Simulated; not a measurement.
Values are calculated unless marked as measured or tabulated.
The praseodymium ion Pr2+, 57 electrons, occupied as [Kr] 4d10 4f3 5p6 5d2 (not the ground configuration).

Level of theory: scalar-relativistic Kohn-Sham, BLYP, spin-unpolarised, spherical densities, finite nucleus; Fermi nuclear charge, rms radius 4.8919 fm (a radial shooting solver on a logarithmic mesh with Libxc functionals).

Energy parts (hartree):
part                       energy
total                  -9234.1205
kinetic                 9806.5616
electron-nucleus      -22361.7982
Hartree                 3536.9807
exchange-correlation    -215.8646

Orbitals (lengths in bohr, moments of r in powers of bohr; r(max) is where P^2 peaks):
orbital  occ.  eigenvalue (hartree)   r(max)
1s          2             -1537.539  0.01541
2s          2             -247.9725  0.08725
2p          6             -221.9867  0.07026
3s          2             -54.05042   0.2491
3p          6             -45.81895   0.2438
3d         10             -34.25484   0.2004
4s          2             -11.31478   0.5789
4p          6              -8.62591   0.6044
4d         10              -4.77845   0.6356
4f          3              -0.73312   0.6873
5s          0              -2.08729    1.338
5p          6              -1.41146    1.505
5d          2              -0.59199    2.017
6p          0              -0.39428    3.907

The highest occupied level is 5d at -16.109 eV. The configuration is held as typed, so some empty levels lie below it. The electron density at the nucleus is 4.334e+05 e/bohr^3 (large components only).

Run time: the calculation behind this took 0.17 s on one thread (processor not recorded).
